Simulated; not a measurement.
Values are calculated unless marked as measured or tabulated.
Effect of the nuclear size on neutral roentgenium, [Rn] 5f14 6d10 7s1. Level of theory: Dirac Kohn-Sham, relativistic LDA (MacDonald-Vosko exchange, VWN5 correlation), spin-unpolarised, spherical densities, finite nucleus; Fermi nuclear charge, rms radius 6.05 fm (a radial shooting solver on a logarithmic mesh with Libxc functionals). The rms radius is varied about that value; shifts are against it.

rms radius (fm)  total energy shift (eV)  density at nucleus (e/bohr^3)  1s1/2 shift (meV)  2s1/2 shift (meV)  6s1/2 shift (meV)  6p1/2 shift (meV)  7s1/2 shift (meV)  6d5/2 shift (meV)  7p1/2 (empty) shift (meV)
5.332                               -534                      3.504e+07            -190000             -39900               -199              -27.5              -20.7               3.81                     -0.708
5.6043                              -333                       3.35e+07            -118000             -24900               -124              -17.1              -12.9               2.37                     -0.442
6.0522                                 0                      3.125e+07              0.000              0.000              0.000              0.000              0.000              0.000                      0.000
6.373                                240                      2.983e+07              85400              17900               89.1               12.4               9.27              -1.71                      0.321
6.8632                               609                      2.789e+07             217000              45400                226               31.6               23.5              -4.35                      0.818

Slopes of the eigenvalues against <r^2> in GHz/fm^2, as finite differences over the two radii next to the reference (eigenvalue slopes, not the field-shift constants of lines): 1s1/2 5350000, 2s1/2 1120000, 6s1/2 5590, 6p1/2 776, 7s1/2 582, 6d5/2 -107, 7p1/2 (empty) 20.0.

Time and hardware: 5 timed runs behind this needed 0.26 to 0.27 s of wall time each (median 0.26 s), on one thread (processor not recorded).
